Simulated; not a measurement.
Reaction (formal exchange of groups at the Se–Si bond): `C[Se][SiH3]` + `[CH3][GeH]([F])[Cl]` → `C[Se][Ge]([CH3])([F])[Cl]` + SiH₄

Calculated with an electronic-structure code (gas phase, PBE0-D4/def2-TZVP geometries, no zero-point term in ΔE). CCSD(T)/CBS adds triple-zeta CCSD(T) − MP2 to the extrapolated MP2 energy (def2 sets, frozen cores). This one scheme is used for every species. DFT in def2-TZVPP. For Ge, Se outer-core shells are correlated without core-valence functions, which leaves a few kJ/mol of doubt a bond. Scalar relativity is left out up to krypton. Each species was taken in one conformer, which may not be the lowest.

`C[Se][SiH3]`:

Z-matrix (Å, degrees):
```
C
Se 1 1.958
H 1 1.088 2 106.4
H 1 1.088 2 110.3 3 118.7
H 1 1.088 2 110.3 3 -118.7
Si 2 2.266 1 96.6 3 179.7
H 6 1.484 2 106.4 1 179.9
H 6 1.487 2 111.1 1 60.1
H 6 1.487 2 111.1 1 -60.3
```

`[CH3][GeH]([F])[Cl]`:

```xyz
8

C    -0.369    0.857    0.539
Ge    0.355   -0.575   -0.526
F    -0.939   -1.221   -1.486
Cl    0.987   -2.181    0.745
H     0.403    1.261    1.194
H    -0.743    1.648   -0.113
H    -1.189    0.470    1.145
H     1.496   -0.260   -1.498
```

`C[Se][Ge]([CH3])([F])[Cl]`:

```xyz
12

C     1.516   -1.559   -0.603
Se    0.552   -0.410   -1.862
Ge   -1.051    0.333   -0.348
C    -0.540    1.635    0.984
F    -2.294    1.043   -1.326
Cl   -1.952   -1.348    0.654
H     2.265   -2.079   -1.198
H     0.833   -2.281   -0.161
H     2.010   -0.968    0.164
H    -1.415    1.890    1.582
H     0.232    1.218    1.630
H    -0.157    2.525    0.484
```

SiH₄:

```xyz
5

Si    0.000    0.000    0.000
H    -0.785    0.801    0.973
H     1.362   -0.239    0.540
H     0.099    0.739   -1.284
H    -0.677   -1.301   -0.229
```

| level | ΔE (eV) |
| --- | --- |
| revPBE | -0.03 |
| HF/def2-TZVPP | -0.01 |
| HF/CBS(def2) | 0.01 |
| CCSD/CBS(def2) | -0.04 |

Question: What does CCSD(T)/CBS give? (An estimate is asked.)

Answer: the program gave: -0.07 eV. The listed levels differ from it by 0.04, 0.06, 0.08, 0.03 eV.

Largest T1 diagnostic among the species: 0.011.

In def2-TZVPP, CCSD(T) changes the Hartree–Fock value by −0.10 eV (the triples alone add −0.02 eV) and MP2 changes it by −0.12 eV. Leaving LDA and LC-ωPBE aside and taking each functional with its dispersion term where it has one, the values, not all of them listed here, spread over 0.14 eV, from BLYP-D4 to B97M-V.

CCSD(T)/CBS has its own doubt, a few kJ/mol and more with outer-core shells, so smaller differences from it don't rank the levels.

Wall-clock times of runs on species here (5 to 12 atoms): BLYP-D4/def2-TZVPP single point (4 runs), 0.5 to 13 s each on 2 to 4 threads, plus one NVIDIA H100 GPU for one of the runs; B97M-V/def2-TZVPP single point (4 runs), 2 to 22 s each on 2 to 4 threads, plus one NVIDIA H100 GPU for one of the runs; PBE0-D4/def2-TZVP relaxation (4 runs), 2 to 36 s each on 2 to 4 threads, plus one NVIDIA H100 GPU for one of the runs; PBE0-D4/def2-TZVP vibrational analysis (3 runs), 9 s to 4 min each on 2 to 4 threads. The processor wasn't recorded. Some GPUs were shared with other jobs. The program was a development build.
